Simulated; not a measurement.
Values are calculated unless marked as measured or tabulated.
Species: Ac2+. Configuration: [Hg] 6p5.5 7s1 7p0.5 (fractional occupations, a model configuration).

Code: a radial shooting solver on a logarithmic mesh with Libxc functionals. Model: Dirac Kohn-Sham, PBE, spin-unpolarised, spherical densities, finite nucleus; open shells are shared between the two j in proportion to 2j + 1; Fermi nuclear charge, rms radius 5.6697 fm.

Energy parts (hartree):
| part | energy |
|---|---|
| total | -25772.3849 |
| kinetic | 31000.8795 |
| electron-nucleus | -65955.3821 |
| Hartree | 9631.9298 |
| exchange-correlation | -449.8120 |

Orbitals (lengths in bohr, moments of r in powers of bohr; <r^-3> diverges for s and p1/2; r(90%) holds 90 % of the orbital's charge):
| orbital | occ. | eigenvalue (hartree) | r(90%) | <r^-3> | small-component weight |
|---|---|---|---|---|---|
| 1s1/2 | 2 | -3923.879 | 0.0265 | - | 1.18e-01 |
| 2s1/2 | 2 | -724.1897 | 0.0938 | - | 2.76e-02 |
| 2p1/2 | 2 | -698.1407 | 0.0815 | - | 2.77e-02 |
| 2p3/2 | 4 | -578.7249 | 0.0945 | 31330 | 2.38e-02 |
| 3s1/2 | 2 | -181.0287 | 0.228 | - | 9.42e-03 |
| 3p1/2 | 2 | -169.0712 | 0.220 | - | 9.38e-03 |
| 3p3/2 | 4 | -141.8050 | 0.244 | 7660 | 8.22e-03 |
| 3d3/2 | 4 | -122.4256 | 0.219 | 1358 | 8.11e-03 |
| 3d5/2 | 6 | -116.7993 | 0.226 | 1065 | 7.81e-03 |
| 4s1/2 | 2 | -45.44022 | 0.484 | - | 3.37e-03 |
| 4p1/2 | 2 | -40.08505 | 0.488 | - | 3.27e-03 |
| 4p3/2 | 4 | -33.10081 | 0.538 | 1980 | 2.82e-03 |
| 4d3/2 | 4 | -24.44763 | 0.550 | 326.3 | 2.61e-03 |
| 4d5/2 | 6 | -23.15251 | 0.566 | 249.2 | 2.50e-03 |
| 4f5/2 | 6 | -11.81449 | 0.586 | 59.82 | 2.16e-03 |
| 4f7/2 | 8 | -11.48828 | 0.595 | 56.22 | 2.11e-03 |
| 5s1/2 | 2 | -10.22767 | 1.01 | - | 1.04e-03 |
| 5p1/2 | 2 | -8.20880 | 1.07 | - | 9.45e-04 |
| 5p3/2 | 4 | -6.64198 | 1.18 | 442.1 | 7.97e-04 |
| 5d3/2 | 4 | -3.68842 | 1.38 | 58.29 | 6.12e-04 |
| 5d5/2 | 6 | -3.46113 | 1.42 | 43.93 | 5.80e-04 |
| 6s1/2 | 2 | -2.08417 | 2.25 | - | 2.47e-04 |
| 6p1/2 | 1.83333 | -1.51316 | 2.54 | - | 1.98e-04 |
| 6p3/2 | 3.66667 | -1.25173 | 2.84 | 72.37 | 1.60e-04 |
| 6d3/2 | 0 | -0.59176 | 4.08 | 6.019 | 8.22e-05 |
| 7s1/2 | 1 | -0.57732 | 5.12 | - | 5.28e-05 |
| 6d5/2 | 0 | -0.56850 | 4.22 | 4.505 | 7.73e-05 |
| 7p1/2 | 0.166667 | -0.44039 | 5.96 | - | 3.97e-05 |
| 7p3/2 | 0.333333 | -0.39494 | 6.49 | 13.09 | 3.43e-05 |

The highest occupied level is 7p3/2 at -10.747 eV. The configuration is held as typed, so some empty levels lie below it. The density falls to 0.001 e/bohr^3 at r = 4.90 bohr. The electron density at the nucleus is 4.846e+06 e/bohr^3.

Time and hardware: the calculation behind this took 0.19 s on one thread of Arm Neoverse V2. The host was shared with other jobs, which can slow a run.
